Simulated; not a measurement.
Program: an electronic-structure code. Geometries: PBE0-D4/def2-TZVP. ΔE: electronic, gas phase. CBS: MP2 limit from def2 TZ/QZ plus the TZ coupled-cluster correction, frozen cores. Functionals use def2-TZVPP. For Br, Ge outer-core shells are correlated without core-valence functions, which leaves a few kJ/mol of doubt a bond. Scalar relativity is left out up to krypton.

Reaction (redistribution): `[SiH3][SiH2]Br` + `[CH3][GeH2][C]#CF` → `C[SiH2]Br` + `FC#[C][GeH2][SiH3]`

Problem. Is it downhill or uphill in electronic energy at CCSD(T)/CBS, and by how much? (An estimate is asked.)

Solution. The program gave: Downhill: ΔE = -7.2 kcal/mol.

Problem. What do these levels give: r2SCAN0-D4, ωB97X-V, ωB97M-V, r2SCAN, PBE0, r2SCANh, BHLYP, HF/def2-SVP, MP2/def2-SVP, HF/def2-TZVPP, CCSD(T)/def2-TZVPP, HF/def2-QZVPP? (An estimate is asked.)

Solution. Computed: r2SCAN0-D4 -7.7, ωB97X-V -7.1, ωB97M-V -8.2, r2SCAN -7.6, PBE0 -7.1, r2SCANh -7.7, BHLYP -7.7, HF/def2-SVP -7.1, MP2/def2-SVP -7.2, HF/def2-TZVPP -7.2, CCSD(T)/def2-TZVPP -6.7, HF/def2-QZVPP -7.3 kcal/mol.

Largest T1 diagnostic among the species: 0.013.

Leaving LDA and LC-ωPBE aside and taking each functional with its dispersion term where it has one, the values, not all of them listed here, spread over 1.4 kcal/mol, from ωB97M-V to revPBE-D4.

Wall-clock times of runs on species here (8 to 10 atoms): revPBE-D4/def2-TZVPP single point (4 runs), 0.85 to 6.5 s each; PBE0-D4/def2-TZVP vibrational analysis (4 runs), 42 s to 9.3 min each. They ran on 2 to 4 threads of Intel Xeon 6975P-C (where recorded). Some hosts were shared, so the times are rough. The program was a development build.
